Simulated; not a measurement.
# Molecular dynamics of C5H7ClO

input.yaml

```yaml
crystal:
  periodic: [false, false, false]
  atoms:
    - { symbol: C, position_ang: [-0.691542, -0.682684, 2.122761] }
    - { symbol: C, position_ang: [0.124194, -0.982153, 0.828734] }
    - { symbol: C, position_ang: [-0.414484, -0.21243, -0.394666] }
    - { symbol: Cl, position_ang: [-2.117406, -0.787553, -0.872278] }
    - { symbol: C, position_ang: [0.158174, 0.755656, -1.072172] }
    - { symbol: C, position_ang: [0.710521, 1.711058, -1.825425] }
    - { symbol: O, position_ang: [1.508867, 1.503963, -2.979144] }
    - { symbol: H, position_ang: [-1.755509, -0.941082, 1.967191] }
    - { symbol: H, position_ang: [-0.296806, -1.282461, 2.964072] }
    - { symbol: H, position_ang: [-0.622325, 0.388954, 2.386102] }
    - { symbol: H, position_ang: [0.086988, -2.071891, 0.611695] }
    - { symbol: H, position_ang: [1.18722, -0.694821, 0.970422] }
    - { symbol: H, position_ang: [0.626399, 2.7961, -1.599202] }
    - { symbol: H, position_ang: [1.482709, 0.470244, -3.079191] }
basis:
  gaussian: { orbitals: STO-3G }
hamiltonian:
  xc: pbe
  dispersion: d4
md:
  timestep: 0.5
  n_steps: 166
  ensemble: nve
  temperature: 700.0
  initial_velocities: maxwell_boltzmann
  seed: 683866
scf:
  lower_state_search: "off"
```

Run as:

```bash
$ dft run input.yaml --threads 1 --pin off --max-ram 2048MiB --backend cpu --events-out ev --progress --plain --runs-dir out
```

It starts from a relaxed structure.

Output, in part (step lines, the closing report, with atoms numbered from 0):

```
md step     0: t =     0.00 fs  T =   700.0 K  F+E_penalty+E_count = -19623.85451810 eV  E_kin = 1.085784 eV  conserved = -19622.76873410 eV  (16 SCF iters)
[... lines left out ...]
Total energy: -19623.39597459 eV, -721.1465008506 hartree
Atom 0 at    -0.502813    -0.593181     2.112360 Å, force     0.882288     0.916843     0.879370 eV/Å
Atom 1 at     0.144217    -1.008124     0.756027 Å, force    -1.129573     0.372859    -0.447586 eV/Å
Atom 2 at    -0.479972    -0.237694    -0.468806 Å, force     0.172196     0.773870     0.123587 eV/Å
Atom 3 at    -2.168048    -0.823345    -0.882863 Å, force    -0.390142    -0.375455    -0.012969 eV/Å
Atom 4 at    -0.047434     0.818832    -1.154177 Å, force     0.871300    -0.169866     0.726844 eV/Å
Atom 5 at     0.727365     1.749203    -1.750314 Å, force    -0.345255     1.302731    -0.551094 eV/Å
Atom 6 at     1.607540     1.451601    -2.854820 Å, force    -0.249100    -0.973672     1.263316 eV/Å
Atom 7 at    -1.566945    -0.718459     2.220543 Å, force    -1.345002    -0.399242    -0.896695 eV/Å
Atom 8 at    -0.131787    -1.088012     3.029497 Å, force     0.780394    -0.409511    -0.439689 eV/Å
Atom 9 at    -0.335493     0.474328     2.277621 Å, force     0.204750     0.592374     0.032295 eV/Å
Atom 10 at    -0.083868    -2.073588     0.610988 Å, force     0.322697    -0.531394    -0.278239 eV/Å
Atom 11 at     1.230458    -0.813887     0.710957 Å, force     0.211383    -0.124075     0.355506 eV/Å
Atom 12 at     0.661221     2.897140    -1.613740 Å, force    -0.086836    -1.609418     0.045858 eV/Å
Atom 13 at     1.692112     0.414052    -2.659925 Å, force     0.100901     0.633955    -0.800503 eV/Å
Dipole moment:     0.531422    -0.004743     0.174302 e Å
```

The steps, from the saved trajectory:

| time (fs) | T (K) | potential energy less start (eV) | conserved less start (meV/atom) |
| --- | --- | --- | --- |
| 0.0 | 700 | 0.000 | 0.00 |
| 2.5 | 400 | 0.473 | 0.54 |
| 5.0 | 318 | 0.597 | 0.26 |
| 7.5 | 229 | 0.739 | 0.57 |
| 10.0 | 492 | 0.325 | 0.09 |
| 12.5 | 328 | 0.584 | 0.44 |
| 15.0 | 256 | 0.692 | 0.30 |
| 17.5 | 175 | 0.822 | 0.55 |
| 20.0 | 439 | 0.407 | 0.15 |
| 22.5 | 395 | 0.479 | 0.37 |
| 25.0 | 350 | 0.548 | 0.29 |
| 27.5 | 271 | 0.673 | 0.50 |
| 30.0 | 462 | 0.372 | 0.21 |
| 32.5 | 437 | 0.413 | 0.32 |
| 35.0 | 369 | 0.518 | 0.32 |
| 37.5 | 287 | 0.647 | 0.46 |
| 40.0 | 399 | 0.470 | 0.24 |
| 42.5 | 383 | 0.495 | 0.29 |
| 45.0 | 282 | 0.653 | 0.33 |
| 47.5 | 189 | 0.799 | 0.47 |
| 50.0 | 344 | 0.556 | 0.22 |
| 52.5 | 395 | 0.477 | 0.28 |
| 55.0 | 366 | 0.523 | 0.32 |
| 57.5 | 286 | 0.648 | 0.46 |
| 60.0 | 399 | 0.470 | 0.23 |
| 62.5 | 437 | 0.412 | 0.31 |
| 65.0 | 434 | 0.416 | 0.28 |
| 67.5 | 284 | 0.651 | 0.44 |
| 70.0 | 310 | 0.609 | 0.30 |
| 72.5 | 369 | 0.517 | 0.28 |
| 75.0 | 362 | 0.529 | 0.33 |
| 77.5 | 283 | 0.652 | 0.38 |
| 80.0 | 271 | 0.670 | 0.36 |
| 82.5 | 366 | 0.522 | 0.26 |

The run went to its last step. The conserved energy stayed within 0.58 meV per atom of its start (net change 0.18 meV per atom), so the integration is sound. The temperature averaged 0.48 of the 700 K drawn at the start: a run that starts near a minimum puts about half its kinetic energy into the potential. A run of 0.083 ps of so small a system gives no equilibrium averages. Limits of this set-up: minimal basis.

The same pairs are bonded in the first frame and the last. Pairs count as bonded within 1.25 times the sum of covalent radii (0.12 Å more for H–H).

Last frame:

```xyz
14
Properties=species:S:1:pos:R:3
C -0.503 -0.593 2.112
C 0.144 -1.008 0.756
C -0.480 -0.238 -0.469
Cl -2.168 -0.823 -0.883
C -0.047 0.819 -1.154
C 0.727 1.749 -1.750
O 1.607 1.452 -2.855
H -1.567 -0.719 2.220
H -0.132 -1.088 3.030
H -0.336 0.474 2.278
H -0.084 -2.074 0.611
H 1.230 -0.814 0.711
H 0.661 2.897 -1.614
H 1.692 0.414 -2.660
```

The run took 6.1 min on 1 CPU thread of a shared host.
